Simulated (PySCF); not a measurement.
**Question.** What does the PBE0-D3(BJ)/def2-SVP structure of `C#CC1([C@]2(C=C)C=N2)CC1` look like in three dimensions?

**Answer.** 
```xyz
19
C9H9N angstrom
C      0.697    1.697    2.328
C      0.590    0.964    1.367
C      0.442    0.083    0.235
C     -0.892   -0.628    0.156
C     -2.054    0.131   -0.358
C     -2.078    1.440   -0.620
C     -1.117   -1.810    0.970
N     -0.851   -2.118   -0.212
C      1.663   -0.659   -0.260
C      1.112    0.460   -1.072
H      0.795    2.349    3.176
H     -2.955   -0.472   -0.518
H     -2.988    1.916   -0.992
H     -1.205    2.079   -0.461
H     -1.354   -2.287    1.924
H      2.594   -0.502    0.289
H      1.486   -1.682   -0.605
H      1.655    1.407   -1.103
H      0.554    0.212   -1.979
```

Orientation and origin are arbitrary. Atoms count from 1 in this order. The 3-membered ring C4–C7–N8 has internal angles of 49.4° to 68.7°. The 2 C–N bonds span 1.250 Å (C7=N8, drawn double) to 1.535 Å (C4–N8, drawn single), a spread of 0.285 Å. The 3-membered ring C3–C9–C10 has internal angles of 58.9° to 60.7°. The 9 C–C bonds span 1.212 Å (C1≡C2, drawn triple) to 1.516 Å (C3–C10, drawn single), a spread of 0.304 Å.

Bonds between heavy atoms (Å): C1≡C2 1.212, C2–C3 1.443, C3–C4 1.513, C4–C5 1.480, C5=C6 1.335, C4–C7 1.453, C7=N8 1.250, C3–C9 1.512, C9–C10 1.488, C3–C10 1.516, C4–N8 1.535.

Method: PySCF, PBE0-D3(BJ)/def2-SVP geometry optimisation, gas phase.

Point group: C1 (no symmetry element, even within 0.4 Å). Stationary, but not proved a minimum. The numbers are those of one conformer (C2–C3–C4–C5 79°, C3–C4–C5–C6 -8°).

The PBE0-D3(BJ)/def2-SVP geometry optimisation behind this (19 atoms in its input) took 3.4 min (wall time) on one thread (processor not recorded).
